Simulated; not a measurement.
At3.5+, configuration [Xe] 4f14 5d10 6p(up 1.5, down 1.5) 6s(up 0.5, down 0) (fractional occupations, a model configuration).

All-electron calculation, scalar-relativistic Kohn-Sham, PBEsol, spin-polarised, spherical densities, finite nucleus; Fermi nuclear charge, rms radius 5.5391 fm. Program: a radial shooting solver on a logarithmic mesh with Libxc functionals.

Energy parts (hartree):
| part | energy |
|---|---|
| total | -22850.4245 |
| kinetic | 26084.0246 |
| electron-nucleus | -57129.8439 |
| Hartree | 8599.2499 |
| exchange-correlation | -403.8551 |

Orbitals (lengths in bohr, moments of r in powers of bohr; r(max) is where P^2 peaks):
| orbital | occ. | eigenvalue (hartree) | <r> | <r^4> | r(max) |
|---|---|---|---|---|---|
| 1s up | 1 | -3522.954 | 0.01529 | 2.957e-07 | 0.009306 |
| 1s down | 1 | -3522.953 | 0.01529 | 2.957e-07 | 0.009306 |
| 2s up | 1 | -639.9363 | 0.06433 | 0.00004201 | 0.05435 |
| 2s down | 1 | -639.9358 | 0.06433 | 0.00004201 | 0.05435 |
| 2p up | 3 | -544.8015 | 0.05883 | 0.00003571 | 0.04556 |
| 2p down | 3 | -544.8011 | 0.05883 | 0.00003571 | 0.04556 |
| 3s up | 1 | -157.2239 | 0.1660 | 0.001497 | 0.1533 |
| 3s down | 1 | -157.2234 | 0.1660 | 0.001497 | 0.1533 |
| 3p up | 3 | -130.2192 | 0.1685 | 0.001699 | 0.1542 |
| 3p down | 3 | -130.2187 | 0.1685 | 0.001699 | 0.1542 |
| 3d up | 5 | -103.8562 | 0.1528 | 0.001305 | 0.1257 |
| 3d down | 5 | -103.8557 | 0.1528 | 0.001305 | 0.1257 |
| 4s up | 1 | -38.11153 | 0.3634 | 0.03189 | 0.3435 |
| 4s down | 1 | -38.11074 | 0.3634 | 0.03189 | 0.3435 |
| 4p up | 3 | -29.26217 | 0.3885 | 0.04314 | 0.3637 |
| 4p down | 3 | -29.26128 | 0.3885 | 0.04314 | 0.3637 |
| 4d up | 5 | -19.38918 | 0.4064 | 0.05658 | 0.3685 |
| 4d down | 5 | -19.38816 | 0.4064 | 0.05658 | 0.3685 |
| 4f up | 7 | -8.58548 | 0.4176 | 0.08073 | 0.3273 |
| 4f down | 7 | -8.58440 | 0.4176 | 0.08071 | 0.3273 |
| 5s up | 1 | -8.27398 | 0.7881 | 0.6864 | 0.7357 |
| 5s down | 1 | -8.27204 | 0.7880 | 0.6856 | 0.7358 |
| 5p up | 3 | -5.71423 | 0.8932 | 1.173 | 0.8191 |
| 5p down | 3 | -5.71154 | 0.8928 | 1.169 | 0.8191 |
| 5d up | 5 | -2.86138 | 1.108 | 3.093 | 0.9627 |
| 5d down | 5 | -2.85494 | 1.105 | 3.067 | 0.9620 |
| 6s up | 0.5 | -1.99890 | 1.813 | 19.03 | 1.659 |
| 6s down | 0 | -1.98145 | 1.815 | 19.17 | 1.658 |
| 6p up | 1.5 | -1.42064 | 2.179 | 40.14 | 1.982 |
| 6p down | 1.5 | -1.40527 | 2.188 | 40.88 | 1.986 |

The highest occupied level is 6p down at -38.239 eV. The configuration is held as typed, so some empty levels lie below it. Summed over all electrons, <r^2> = 45.23 bohr^2, which gives a Langevin (diamagnetic) susceptibility term of -35.8 x 10^-6 cm^3/mol. Spin moment in Bohr magnetons: 0.5. The electron density at the nucleus is 3.801e+06 e/bohr^3 (large components only). The spin density at the nucleus is 284.6 e/bohr^3 (1s 0.8, 2s 0.3, 3s 0.1, 4s -0.1, 5s -0.2, 6s 283.7).

Time and hardware: the calculation behind this needed 0.38 s (wall time) on one thread (processor not recorded).
